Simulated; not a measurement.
Results of a calculation; reference values are marked as such.
Species: Og. Configuration: [Rn] 5f14 6d10 7s2 7p6 (a chosen configuration; the ground configuration is not known). Level of theory: scalar-relativistic Kohn-Sham, SCAN, spin-polarised, spherical densities, finite nucleus; meta-GGA in the generalised Kohn-Sham scheme; Fermi nuclear charge, rms radius 6.14 fm (estimated from 0.836 A^(1/3) + 0.57 fm) (a radial shooting solver on a logarithmic mesh with Libxc functionals).

Local quantities along the radius. ELF = 1/(1 + alpha^2) is the electron localisation function; alpha = (tau - tau_W)/tau_unif compares the Pauli kinetic energy density with that of the uniform gas (summed over spins). tau is taken from the large components.

r (bohr)	ELF	alpha
0.001096	1.000	0.01899
0.001509	0.999	0.02768
0.002062	0.998	0.04267
0.002817	0.995	0.07145
0.003879	0.982	0.1349
0.005299	0.927	0.2807
0.007298	0.711	0.6376
0.00997	0.400	1.226
0.01362	0.353	1.355
0.01876	0.591	0.8317
0.02562	0.757	0.5666
0.03529	0.645	0.7415
0.04821	0.359	1.337
0.06586	0.515	0.9712
0.0907	0.688	0.6728
0.1239	0.396	1.236
0.1706	0.525	0.9504
0.2331	0.680	0.6867
0.3185	0.308	1.497
0.4386	0.602	0.8128
0.5992	0.551	0.9028
0.8251	0.450	1.106
1.127	0.564	0.8789
1.54	0.452	1.101
2.121	0.516	0.9687
2.897	0.672	0.6982
3.99	0.493	1.014
5.451	0.120	2.713
7.447	0.005	14.84

On this mesh the ELF has minima near r = 0.012, 0.048, 0.15, 0.32, 0.70, 1.8 bohr, which separate the shells, and maxima near 0.026 (0.76), 0.091 (0.69), 0.23 (0.68), 0.51 (0.65), 1.1 (0.56), 2.9 (0.67).

Time and hardware: the run behind this took 0.42 s of wall time on one thread (processor not recorded).
